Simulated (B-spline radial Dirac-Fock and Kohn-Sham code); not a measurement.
Ac⁺: non-radiative channels of the 4d3/2 vacancy

System: the Ac⁺ ion in the configuration [Rn] 7s2.

Level of theory: independent-particle rates on relativistic LDA orbitals of the hole state (multipoles up to L = 3, Coulomb Auger matrix elements, transition energies from Dirac-Fock); a radial finite-basis atomic code. Kinetic energies are configuration averages from the vacuum level; the two-hole energies are estimated from single-hole states.

```
transition  kinetic energy (eV)  width (meV)  share (%)
   N4-N6N7                 3.23          164        2.7
   N4-N6O1                45.24          736       12.2
   N4-N7O1                53.85         57.0        0.9
   N4-N6O2                106.8          634       10.6
   N4-N7O2                115.2          104        1.7
   N4-N6O3                150.8          809       13.5
   N4-N6O4                244.5          774       12.9
   N4-N6O5                251.0          810       13.5
   N4-N7O4                252.9          840       14.0
   N4-O1O4                284.1         75.8        1.3
   N4-N6P1                294.5          141        2.4
   N4-N6P2                314.9          104        1.7
   N4-N6P3                323.1          123        2.1
   N4-O3O4                387.6          104        1.7
   N4-O4O4                479.9         63.8        1.1
   N4-O4O5                486.0          126        2.1
```

Coster-Kronig rates are the weakest part of this model and often come out 1.5 to 2.5 times too large. The listed channels hold 94 % of the non-radiative rate. Summed by principal shells, of 6.01 eV in all: NNO 80.7 %, NOO 8.4 %, NNP 6.6 %, NNN 2.9 %, NOP 0.8 %, NNQ 0.5 %.

Values without a named source are computed, but for edge energies of neutral atoms, which are taken from tables.
